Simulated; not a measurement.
An input meant for cis-MoO2(hfac)2 (C10H2F12MoO6) (charge 0, singlet).

```yaml
crystal:
  periodic: [false, false, false]
  atoms:
    - {symbol: Mo, position_ang: [3.760658, -0.105606, 3.023608]}
    - {symbol: O, position_ang: [3.681539, -0.581654, 6.691764]}
    - {symbol: O, position_ang: [7.338331, 0.266230, 2.157113]}
    - {symbol: O, position_ang: [-1.176058, -0.311047, 2.742559]}
    - {symbol: C, position_ang: [-2.947803, 1.613156, 1.883686]}
    - {symbol: C, position_ang: [-6.023525, 0.427962, 1.135969]}
    - {symbol: F, position_ang: [-7.213322, -0.874586, 3.474637]}
    - {symbol: F, position_ang: [-5.761831, -1.577824, -1.015372]}
    - {symbol: F, position_ang: [-7.838517, 2.545074, 0.209143]}
    - {symbol: C, position_ang: [-2.328007, 4.631661, 1.513645]}
    - {symbol: C, position_ang: [0.465024, 5.700646, 2.104654]}
    - {symbol: C, position_ang: [1.109338, 9.004177, 1.915043]}
    - {symbol: F, position_ang: [2.039712, 9.982324, 4.519995]}
    - {symbol: F, position_ang: [-1.285193, 10.529021, 1.143425]}
    - {symbol: F, position_ang: [3.206487, 9.491595, -0.076430]}
    - {symbol: O, position_ang: [2.741681, 4.214023, 2.830314]}
    - {symbol: H, position_ang: [-4.053496, 6.138854, 0.818646]}
    - {symbol: O, position_ang: [3.202082, -4.382826, 1.951044]}
    - {symbol: C, position_ang: [1.971704, -5.770872, -0.164156]}
    - {symbol: C, position_ang: [1.832485, -9.091976, 0.401411]}
    - {symbol: F, position_ang: [0.314297, -9.617957, 2.854909]}
    - {symbol: F, position_ang: [4.548137, -10.153680, 0.729210]}
    - {symbol: F, position_ang: [0.534245, -10.512641, -1.824031]}
    - {symbol: C, position_ang: [0.832387, -4.591245, -2.734970]}
    - {symbol: C, position_ang: [1.145254, -1.560750, -3.325473]}
    - {symbol: C, position_ang: [-0.236374, -0.245048, -6.115282]}
    - {symbol: F, position_ang: [1.781853, 1.179144, -7.688855]}
    - {symbol: F, position_ang: [-2.319598, 1.688743, -5.302343]}
    - {symbol: F, position_ang: [-1.488904, -2.291593, -7.812730]}
    - {symbol: O, position_ang: [2.420284, 0.279771, -1.723622]}
    - {symbol: H, position_ang: [-0.252845, -6.023099, -4.317510]}
basis:
  gaussian: {orbitals: def2-TZVP, fitting: {mean_field: def2-universal-jkfit}}
hamiltonian: {xc: {name: PBE0}, dispersion: d3bjatm}
scf: {omitted_lower_state_checks: [starts]}
output: {forces: true}
```

```sh
$ dft run in.yaml --threads 2 --pin off --events-out ev --progress --plain --max-ram 32768MiB --backend cuda --devices 0, --max-vram 18GiB
```

It prints (some lines left out):

```
Functional definition: PBE0
2427 factors; integrals over basis functions are off by at most 1.6e0 eV
mean field evaluation 1: about -56518.1491 eV, gradient 3.0e2 eV
mean field evaluation 2: about -46796.6831 eV, gradient 1.3e3 eV
mean field evaluation 4: about -53066.5206 eV, gradient 7.1e2 eV
mean field evaluation 8: about -56911.6630 eV, gradient 4.6e1 eV
mean field evaluation 16: about -56926.8110 eV, gradient 7.1e-1 eV
mean field evaluation 32: about -56927.4437 eV, gradient 1.9e-1 eV
mean field evaluation 64: about -56927.4786 eV, gradient 2.6e-4 eV
mean field -56927.47859285 eV, -2092.0462514564 hartree, gradient 8.7e-9 eV, S^2 0.000000; 0 other end points of the search recorded, 0 dependent functions left out
reference -56927.47870399 eV, -2092.0462555406 hartree; 116, 116 occupied and 804, 804 virtual orbitals, 2427 factors
Total energy: -56927.83745021 eV, -2092.0594392211 hartree
Atom 0 at     3.760658    -0.105606     3.023608 Å, force     0.365143    -0.024275     0.274591 eV/Å
Atom 1 at     3.681539    -0.581654     6.691764 Å, force     0.009826     0.087838    -0.653279 eV/Å
Atom 2 at     7.338331     0.266230     2.157113 Å, force    -0.631086    -0.070045     0.153708 eV/Å
Atom 3 at    -1.176058    -0.311047     2.742559 Å, force    -1.371160     1.682562    -0.739065 eV/Å
Atom 4 at    -2.947803     1.613156     1.883686 Å, force     1.369624    -1.216723     0.588690 eV/Å
Atom 5 at    -6.023525     0.427962     1.135969 Å, force    -1.363975    -0.509105    -0.261887 eV/Å
Atom 6 at    -7.213322    -0.874586     3.474637 Å, force     0.705579     0.745099    -1.259156 eV/Å
Atom 7 at    -5.761831    -1.577824    -1.015372 Å, force    -0.037707     1.012239     1.081997 eV/Å
Atom 8 at    -7.838517     2.545074     0.209143 Å, force     1.055157    -1.093772     0.526806 eV/Å
Atom 9 at    -2.328007     4.631661     1.513645 Å, force    -0.918654     1.297747    -0.414229 eV/Å
Atom 10 at     0.465024     5.700646     2.104654 Å, force     0.351898    -0.730969     0.092535 eV/Å
Atom 11 at     1.109338     9.004177     1.915043 Å, force     0.289561     1.184469    -0.046124 eV/Å
Atom 12 at     2.039712     9.982324     4.519995 Å, force    -0.516133    -0.574682    -1.384312 eV/Å
Atom 13 at    -1.285193    10.529021     1.143425 Å, force     1.230594    -0.883194     0.410948 eV/Å
Atom 14 at     3.206487     9.491595    -0.076430 Å, force    -1.133477    -0.313259     1.062473 eV/Å
Atom 15 at     2.741681     4.214023     2.830314 Å, force    -1.269302     0.683894    -0.367348 eV/Å
Atom 16 at    -4.053496     6.138854     0.818646 Å, force     1.814271    -1.478458     0.709529 eV/Å
Atom 17 at     3.202082    -4.382826     1.951044 Å, force    -0.648233    -0.624130    -1.148939 eV/Å
Atom 18 at     1.971704    -5.770872    -0.164156 Å, force     0.212275     0.732672     0.348381 eV/Å
Atom 19 at     1.832485    -9.091976     0.401411 Å, force    -0.019718    -1.195658     0.259315 eV/Å
Atom 20 at     0.314297    -9.617957     2.854909 Å, force     0.808468     0.333349    -1.322414 eV/Å
Atom 21 at     4.548137   -10.153680     0.729210 Å, force    -1.444655     0.619372    -0.194059 eV/Å
Atom 22 at     0.534245   -10.512641    -1.824031 Å, force     0.682878     0.827697     1.141517 eV/Å
Atom 23 at     0.832387    -4.591245    -2.734970 Å, force    -0.651058    -1.253144    -0.869074 eV/Å
Atom 24 at     1.145254    -1.560750    -3.325473 Å, force     0.889080     1.121832     1.244498 eV/Å
Atom 25 at    -0.236374    -0.245048    -6.115282 Å, force    -0.536605     0.564609    -1.254339 eV/Å
Atom 26 at     1.781853     1.179144    -7.688855 Å, force    -1.078644    -0.815648     0.910309 eV/Å
Atom 27 at    -2.319598     1.688743    -5.302343 Å, force     1.061513    -0.973299    -0.313867 eV/Å
Atom 28 at    -1.488904    -2.291593    -7.812730 Å, force     0.717495     1.055339     0.983557 eV/Å
Atom 29 at     2.420284     0.279771    -1.723622 Å, force    -1.059415    -1.604229    -1.220347 eV/Å
Atom 30 at    -0.252845    -6.023099    -4.317510 Å, force     1.116462     1.411870     1.659587 eV/Å
Dipole moment:     2.834697    -0.097695     2.290952 e Å
Checks for a lower state left out: starts
```

Problem. What is wrong with this run?

Solution. The geometry is stretched to more than twice its size. The calculation finished and met its thresholds. The result belongs to that input, not to the species as meant. The restricted singlet is unstable towards broken spin symmetry in Hartree–Fock (as tested in another run); at RKS PBE0-D3(BJ)-ATM/def2-TZVP this wasn't settled.

Run time: the calculation behind this (31 atoms in its input) took 81 s of wall time on one NVIDIA H100 GPU, with 2 threads of AMD EPYC 7R13. The host and GPU were shared, so the time is rough. The program was a development build.
